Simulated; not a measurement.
Gas-phase electronic energies from the program, PBE0-D4/def2-TZVP geometries. CCSD(T)/CBS is the MP2 limit (def2-TZVPP, def2-QZVPP) plus CCSD(T) − MP2 in def2-TZVPP, frozen cores. This one scheme is used for every species. Functionals use def2-TZVPP. For Ga outer-core shells are correlated without core-valence functions, which leaves a few kJ/mol of doubt a bond. Scalar relativity is left out up to krypton. Each species was taken in one conformer, which may not be the lowest.

Reaction (cleavage of the Si–B bond): `[SiH3][B](Cl)[GaH2]` + `C#CN` → `C#CN[SiH3]` + `Cl[BH][GaH2]`

Problem. Is it downhill or uphill in electronic energy at CCSD(T)/CBS, and by how much? (An estimate is asked.)

Solution. Computed: Downhill: ΔE = -62.5 kJ/mol.

Problem. What do these levels give: ωB97M-V, r2SCAN, LC-ωPBE, HF/def2-SVP, CCSD/def2-SVP, MP2/def2-QZVPP? (Best estimate.)

Solution. The calculation gave: ωB97M-V -65.0, r2SCAN -56.8, LC-ωPBE -58.9, HF/def2-SVP -76.7, CCSD/def2-SVP -60.1, MP2/def2-QZVPP -71.2 kJ/mol.

Largest T1 diagnostic among the species: 0.015.

From PBE to PBE0 (25 % exact exchange), in def2-TZVPP and without D4, ΔE moves by −6.9 kJ/mol. At CCSD(T), def2-SVP lies +4.6 kJ/mol from the extrapolated value and def2-TZVPP −0.6 kJ/mol.

Wall times of runs on species here (6 to 9 atoms): CCSD(T)/def2-SVP single point (4 runs), 0.4 to 7 s each on 2 to 4 threads; CCSD(T)/def2-QZVPP single point, 2.9 min on 2 threads. They ran on various AMD EPYC and Arm Neoverse processors (where recorded). Some hosts were shared, and the program was a development build.
